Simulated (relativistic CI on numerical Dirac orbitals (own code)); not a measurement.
Radial Dirac CI calculation of Al VII.

Command:

```sh
python run_levels.py task.json out
```

Input:

```
atom Al  Z=13  charge=6  electrons=7
nucleus A=27  rms_radius_fm=3.0610
hamiltonian dirac-coulomb  breit=on  qed=on  c_scale=1
orbitals kli  potential=per-configuration
slater_scale 1
correlation none
mixing on
grid step=0.0125 r_max=12.6
scf mixing=1.3 start=green max_iterations=61 tolerance=2e-08 node_fill=0.05
configurations
  [He] 2s2 2p3
  [He] 2s 2p4
end
```

Output:

```
SCF 1: [He] 2s2 2p3
 iter      energy (Ha)   residual   last orbital (Ha)
    1      -220.914762   1.33e+00    -12.69793
    2      -222.315881   8.16e-01     -7.13495
    3      -223.262252   2.03e-02     -8.80354
    4      -223.263112   4.29e-03     -8.72289
    5      -223.263167   1.59e-04     -8.73688
    6      -223.263167   2.32e-06     -8.73686
    7      -223.263167   4.58e-07     -8.73686
    8      -223.263167   1.90e-09     -8.73686
SCF 2: [He] 2s 2p4
 iter      energy (Ha)   residual   last orbital (Ha)
    1      -219.154154   1.39e+00    -12.69793
    2      -220.667204   8.98e-01     -6.82094
    3      -221.851133   2.95e-02     -8.64837
    4      -221.853214   3.63e-03     -8.55190
    5      -221.853200   9.43e-05     -8.55370
    6      -221.853201   3.88e-06     -8.55341
    7      -221.853201   3.92e-07     -8.55340
    8      -221.853201   3.43e-09     -8.55340
orbital energies (Ha): 1s -63.1133  2s -10.0167  2p1/2 -8.7587  2p3/2 -8.7369
configuration averages (Ha): Dirac-Coulomb, Breit, QED
  2s2 2p3                       -223.263167    0.037772    0.027846
  2s 2p4                        -221.853201    0.037903    0.026698
levels: no., configuration, term, J, E (cm-1), weight
   1 2s2 2p3                4S*  3/2              0.0  1.00
   2 2s2 2p3                2D*  5/2          65831.4  1.00
   3 2s2 2p3                2D*  3/2          65840.0  1.00
   4 2s2 2p3                2P*  1/2         110057.9  1.00
   5 2s2 2p3                2P*  3/2         110307.6  0.99
   6 2s 2p4                 4P   5/2         280006.8  1.00
   7 2s 2p4                 4P   3/2         282466.2  1.00
   8 2s 2p4                 4P   1/2         283775.9  1.00
   9 2s 2p4                 2D   5/2         396980.9  1.00
  10 2s 2p4                 2D   3/2         397031.9  1.00
  11 2s 2p4                 2S   1/2         462643.5  1.00
  12 2s 2p4                 2P   3/2         496272.3  1.00
  13 2s 2p4                 2P   1/2         499185.6  1.00
lowest total energy -223.498205 Ha
end: converged
```

Against the reference input this run has: SCF mixing 1.3. The reference run ends at -223.498205 Ha with Breit and QED terms. The iteration limit was 61 against 150. The change (SCF mixing 1.3) leaves the energy and the levels as they were.
